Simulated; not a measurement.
Consider the cleavage of the Ga–Si bond: `C[SiH2][GaH2]` + `CNC` → `C[N](C)[GaH2]` + `C[SiH3]`.

Computed with an electronic-structure code on PBE0-D4/def2-TZVP structures; ΔE is electronic, products minus reactants. CBS: MP2 limit from def2 TZ/QZ plus the TZ coupled-cluster correction, frozen cores. This one scheme is used for every species. Functionals use def2-TZVPP. For Ga outer-core shells are correlated without core-valence functions, which leaves a few kJ/mol of doubt a bond. Scalar relativity is left out up to krypton.

```csv
level,ΔE (kJ/mol)
r2SCAN-D4,-45.8
B97M-V,-43.3
```

Q: What does CCSD(T)/CBS give? (Estimate.)

A: Computed: -51.1 kJ/mol. The listed levels differ from it by 5.3, 7.8 kJ/mol.

Largest T1 diagnostic among the species: 0.015.

The D4 term adds −4.4 kJ/mol with B3LYP and −2.2 kJ/mol with PBE0; it sums over pairs of atoms, weighted by their polarisabilities, and B3LYP, whose exchange is more repulsive, gets the larger term. In def2-TZVPP, CCSD(T) changes the Hartree–Fock value by −12.6 kJ/mol (the triples alone add −3.2 kJ/mol) and MP2 changes it by −20.8 kJ/mol. From r2SCAN to r2SCAN0 (25 % exact exchange), in def2-TZVPP and without D4, ΔE moves by +4.3 kJ/mol.

B3LYP here is the variant with VWN-RPA as its local correlation; programs differ in this.

CCSD(T)/CBS has its own doubt, a few kJ/mol and more with outer-core shells, so smaller differences from it don't rank the levels.

Wall times of runs on species here (8 to 12 atoms): PBE0-D4/def2-TZVPP single point (4 runs), 0.7 to 4.5 s each; B97M-V/def2-TZVPP single point (4 runs), 2.5 to 16 s each; PBE0-D4/def2-TZVP relaxation (4 runs), 2.9 s to 2.5 min each; PBE0-D4/def2-TZVP vibrational analysis (4 runs), 18 s to 3 min each. They ran on 2 to 4 threads of Arm Neoverse V1 or Arm Neoverse V2 (where recorded). Some hosts were shared with other jobs. The program was a development build.
